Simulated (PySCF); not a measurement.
[W(C4H4)(CO)]2+ at several levels of theory

Computed with PySCF 2.14.0 (density fitting, no spin-orbit coupling) at the geometry relaxed with BP86:

```xyz
11
[W(C4H4)(CO)]2+ (triplet)
W    -0.4300    0.4269   -0.1875
C     0.9872    0.4432    1.1835
C     0.0580    0.9716    2.2159
C    -0.9031   -0.0249    2.2389
C    -0.3677   -0.9579    1.2146
H     2.0709    0.1957    1.2519
H     0.1257    1.9286    2.7679
H    -1.8444   -0.1131    2.8146
H    -0.0795   -2.0301    1.2986
C     0.2852   -0.2962   -2.1010
O     0.7308   -0.7399   -3.0473
```

| level | basis | state | HOMO (eV) | gap (eV) | charge on W1 (e) | dipole about the centre of mass (D) | largest force component (eV/Å) |
| --- | --- | --- | --- | --- | --- | --- | --- |
| BP86 | W def2-SVP with ECP60, C def2-SVP, H def2-SVP, O def2-SVP | triplet | -16.51 | 1.54 | 1.06 | 3.85 | 0.02 |
| TPSS | the same | triplet | -16.47 | 1.79 | 1.12 | 3.70 | 0.51 |
| BLYP | the same | triplet | -16.16 | 1.34 | 1.01 | 3.84 | 0.41 |
| r2SCAN | the same | triplet | -16.67 | 2.19 | 1.14 | 3.68 | 1.22 |
| BP86 | W def2-TZVP with ECP60, C def2-TZVP, H def2-TZVP, O def2-TZVP | triplet | -16.38 | 1.54 | 1.10 | 4.07 | 0.53 |
| BP86 | W x2c-SVPall, C x2c-SVPall, H x2c-SVPall, O x2c-SVPall | triplet | -16.56 | 1.44 | 0.87 | 4.13 | 0.73 |

HOMO and gap are taken over both spins. Charges are Mulliken's, which hang on the basis. The relaxation used the grid (50, 194), these runs (75, 302) or, all-electron (x2c bases, spin-free X2C Hamiltonian), (99, 590).

Q: What does M06-L with W def2-SVP with ECP60, C def2-SVP, H def2-SVP, O def2-SVP give here?

A: state triplet, HOMO (eV) -16.56, gap (eV) 1.94, charge on W1 (e) 1.25, dipole about the centre of mass (D) 3.72, largest force component (eV/Å) 1.39. Time: 20 s on 4 threads of Arm Neoverse V2, on a shared host, from an already converged density.

On relaxing from the template, bonds within or between ligands changed, so the formula names the start rather than the bonding at the end. A frequency check found unstable modes (1, the lowest at -15 cm⁻¹), so the relaxed geometry is a saddle point, or these are noise. Open shells may have lower solutions than the one found.
